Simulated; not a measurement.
Ge2+, configuration [Ar] 3d10 4s1.75 5s0.25 (fractional occupations, a model configuration). All-electron calculation, scalar-relativistic Kohn-Sham, AM05, spin-polarised, spherical densities, finite nucleus; open shells are filled with parallel spins first; Fermi nuclear charge, rms radius 4.0742 fm. Program: a radial shooting solver on a logarithmic mesh with Libxc functionals.

Local quantities along the radius. ELF = 1/(1 + alpha^2) is the electron localisation function; alpha = (tau - tau_W)/tau_unif compares the Pauli kinetic energy density with that of the uniform gas (summed over spins); -r V(r) is the screened charge that the Kohn-Sham potential of spin up presents (atomic units); r v_xc is r times the local exchange-correlation potential of spin up (hartree bohr). tau is taken from the large components.

r (bohr)	ELF	alpha	-r V(r)	r v_xc
0.003762	1.000	0.02010	31.52	-0.1043
0.004345	1.000	0.02098	31.44	-0.1183
0.005018	1.000	0.02210	31.35	-0.1340
0.005795	0.999	0.02354	31.25	-0.1515
0.006693	0.999	0.02537	31.13	-0.1710
0.007729	0.999	0.02773	31.00	-0.1924
0.008927	0.999	0.03077	30.84	-0.2159
0.01031	0.999	0.03474	30.66	-0.2414
0.012	0.998	0.04035	30.45	-0.2703
0.01386	0.998	0.04759	30.21	-0.2993
0.01601	0.997	0.05762	29.95	-0.3296
0.01849	0.995	0.07182	29.64	-0.3605
0.02135	0.992	0.09251	29.30	-0.3913
0.02466	0.985	0.1235	28.92	-0.4210
0.02848	0.971	0.1715	28.49	-0.4485
0.03289	0.942	0.2476	28.01	-0.4723
0.03798	0.880	0.3700	27.47	-0.4913
0.04421	0.750	0.5779	26.85	-0.5054
0.05106	0.568	0.8718	26.19	-0.5138
0.05897	0.397	1.232	25.46	-0.5212
0.0681	0.303	1.516	24.68	-0.5372
0.07865	0.298	1.533	23.84	-0.5747
0.09083	0.380	1.277	22.94	-0.6294
0.1049	0.528	0.9459	21.97	-0.6895
0.1211	0.675	0.6934	20.93	-0.7508
0.1399	0.768	0.5499	19.83	-0.8071
0.1629	0.799	0.5019	18.61	-0.8512
0.1881	0.762	0.5593	17.41	-0.8694
0.2172	0.628	0.7703	16.17	-0.8599
0.2509	0.404	1.216	14.88	-0.8292
0.2898	0.248	1.741	13.57	-0.8094
0.3346	0.248	1.742	12.28	-0.8563
0.3865	0.396	1.234	11.00	-0.9364
0.4463	0.602	0.8129	9.712	-1.020
0.5154	0.729	0.6093	8.478	-1.093
0.6001	0.773	0.5425	7.279	-1.138
0.693	0.755	0.5694	6.282	-1.137
0.8003	0.683	0.6807	5.440	-1.093
0.9243	0.550	0.9046	4.748	-1.015
1.067	0.381	1.276	4.191	-0.9186
1.233	0.249	1.739	3.758	-0.8296
1.424	0.198	2.014	3.436	-0.7677
1.644	0.226	1.850	3.206	-0.7344
1.899	0.325	1.442	3.028	-0.7031
2.211	0.430	1.152	2.858	-0.6408
2.553	0.335	1.409	2.707	-0.5593
2.948	0.094	3.096	2.584	-0.4832
3.405	0.027	6.049	2.487	-0.4192
3.933	0.042	4.793	2.458	-0.4145
4.542	0.233	1.817	2.493	-0.4676
5.245	0.746	0.5837	2.432	-0.4196
6.057	0.962	0.1994	2.361	-0.3564
6.996	0.994	0.07477	2.302	-0.3000
8.144	0.999	0.02897	2.245	-0.2448
9.405	1.000	0.01259	2.196	-0.1958
10.86	1.000	0.005743	2.152	-0.1520

On this mesh the ELF has minima near r = 0.079, 0.33, 1.4, 3.4 bohr, which separate the shells, and maxima near 0.16 (0.80), 0.60 (0.77), 2.2 (0.43).

Timing: the calculation behind this needed 0.21 s on one thread (processor not recorded).
